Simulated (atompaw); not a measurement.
## What the settings do to the PAW (atompaw) potential of Ga (Z = 31)

Base potential:

gallium, PAW, made with atompaw 4.2.0.5 (PBE, scalar-relativistic). Core [Ar], reference 3d10 4s1 4p0 (charge +2). Waves: 4s (bound): rc 1.65 bohr; 4s channel at -1.35 Ry: rc 1.65 bohr; 4p (bound, empty): rc 1.55 bohr; 4p channel at -0.75 Ry: rc 1.55 bohr; 3d (bound): rc 0.70 bohr; 3d channel at -2.4 Ry: rc 0.70 bohr. Local part: troulliermartins scheme with l = 3 at 0 Ry, radius 1.35 bohr. Core correction: smooth core density matched at 1.05 bohr. Augmentation charge: sinc compensation charge, radius 1.50 bohr; PAW radius 1.65 bohr; waves and projectors: custom rrkj gramschmidtortho.

Cutoffs, loose and tight: the cutoffs (Ry, on a coarse ladder) from which the occupation-weighted sum of valence levels, in a spherical-Bessel basis at the reference potential, stays within 10 and 1 mRy of its value at 400 Ry. They see the waves, projectors and local potential, not the compensation charge or the core. A dash means not determined.

A true bound ghost makes a file unfit for plane-wave use even where its test errors are small: the radial tests pick states by their node count and pass the ghost by.

```tsv
change	outcome	cutoff, loose	cutoff, tight	bound ghosts
base	generated	300 Ry	over 300 Ry	p, s
reference 3d10 4s1.5 4p1.5	generated	300 Ry	over 300 Ry	p, s
core correction smooth core density matched at 1.40 bohr	generated	300 Ry	over 300 Ry	p, s
wave 4p channel at -0.75 Ry: rc 1.55 bohr becomes 4p channel at -0.75 Ry: rc 1.44 bohr	generated	300 Ry	over 300 Ry	s
all radii scaled by about 0.94 (s 1.56, p 1.46, d 0.66 bohr); local potential troulliermartins scheme with l = 3 at 0 Ry, radius 1.26 bohr; augmentation sinc compensation charge, radius 1.42 bohr; PAW radius 1.56 bohr; waves and projectors: custom rrkj gramschmidtortho; core correction smooth core density matched at 0.98 bohr	generated	over 300 Ry	over 300 Ry	s, p
functional PBEsol	generated	300 Ry	over 300 Ry	p, s
augmentation sinc compensation charge, radius 1.50 bohr; PAW radius 1.65 bohr; waves and projectors: custom polynom2 7 10 vanderbiltortho	failed: atompaw: The overlap operator has at least one negative eigenvalue!	–	–	–
```

What comes out with this change to the base: local potential troulliermartins scheme with l = 3 at 0 Ry, radius 0.90 bohr?

outcome: generated; cutoff, loose: 300 Ry; cutoff, tight: over 300 Ry; bound ghosts: s, p.

Time and hardware: 8 timed runs behind this (1 unconverged or failed) lasted 2.5 to 7.8 s of wall time each (median 2.8 s), on one thread (processor not recorded).
